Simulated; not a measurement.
Reactions of CH₉BSSi₂ (`BS[SiH2][SiH2]C`).

Calculated with an electronic-structure code (gas phase, PBE0-D4/def2-TZVP geometries, no zero-point term in ΔE). CCSD(T)/CBS adds triple-zeta CCSD(T) − MP2 to the extrapolated MP2 energy (def2 sets, frozen cores). This one scheme is used for every species. Double bonds are as drawn, so ΔE can hold a change between cis and trans. Functionals use def2-TZVPP. One conformer a species, not always the lowest. Close contacts that the SMILES don't draw, and that count in the energies: S···B 2.15 Å in `BCC(F)S`; H···Al 2.02 Å in `B[NH][Al]([F])[SH]`.

```
                                                                          reaction  CCSD(T)/CBS(def2) (kcal/mol)
                   `BS[SiH2][SiH2]C` + `F/C=C/F` → `C[SiH2]/C(F)=C\F` + `BS[SiH3]`                           0.2
             `BS[SiH2][SiH2]C` + `N[PH][AlH2]` → `C[SiH2]N[PH][AlH2]` + `BS[SiH3]`                         -13.1
                 `BS[SiH2][SiH2]C` + `CO[SiH2]N` → `BN[SiH2]OC` + `C[SiH2][SiH2]S`                             ?
                       `BS[SiH2][SiH2]C` + `CC(F)S` → `BCC(F)S` + `C[SiH2][SiH2]S`                             ?
                 `BS[SiH2][SiH2]C` + `S[SiH2]Cl` → `C[SiH2]S[SiH2]Cl` + `BS[SiH3]`                         -15.0
                         `BS[SiH2][SiH2]C` + `N=C=N` → `BN=C=N` + `C[SiH2][SiH2]S`                          -4.6
`BS[SiH2][SiH2]C` + `[NH2][Al]([F])[SH]` → `B[NH][Al]([F])[SH]` + `C[SiH2][SiH2]S`                          -6.8
                             `BS[SiH2][SiH2]C` + `CCO` → `CCO[SiH2]C` + `BS[SiH3]`                         -21.7
                                 `BS[SiH2][SiH2]C` + H₂S → `C[SiH2][SiH2]S` + `BS`                          -0.9
           `BS[SiH2][SiH2]C` + `C[Si](N)(O)F` → `BN[Si](C)(O)F` + `C[SiH2][SiH2]S`                             ?
```

(1) Fill in the missing values. (An estimate is asked.)

Largest T1 diagnostic: 0.017, for `N=C=N`.

Results:

(1) The calculation gave: `BS[SiH2][SiH2]C` + `CO[SiH2]N` → `BN[SiH2]OC` + `C[SiH2][SiH2]S`: -9.1 kcal/mol; `BS[SiH2][SiH2]C` + `CC(F)S` → `BCC(F)S` + `C[SiH2][SiH2]S`: +21.1 kcal/mol; `BS[SiH2][SiH2]C` + `C[Si](N)(O)F` → `BN[Si](C)(O)F` + `C[SiH2][SiH2]S`: -9.9 kcal/mol.

Wall times of runs on species here (3 to 15 atoms): PBE0-D4/def2-TZVPP single point (23 runs), 0.25 to 7 s each on 2 to 4 threads, plus one NVIDIA H100 GPU for 2 of the runs; PBE0-D4/def2-TZVP relaxation (23 runs), 0.6 s to 2.2 min each on 2 to 4 threads, plus one NVIDIA H100 GPU for 3 of the runs; CCSD(T)/def2-TZVPP single point (23 runs), 0.3 s to 17 min each on 2 to 4 threads, plus one NVIDIA H100 GPU for 3 of the runs; PBE0-D4/def2-TZVP vibrational analysis (15 runs), 2.9 s to 4.6 min each on 2 to 4 threads. They ran on various AMD EPYC, Arm Neoverse and Intel Xeon processors (where recorded). Some hosts and some GPUs were shared, and the program was a development build.
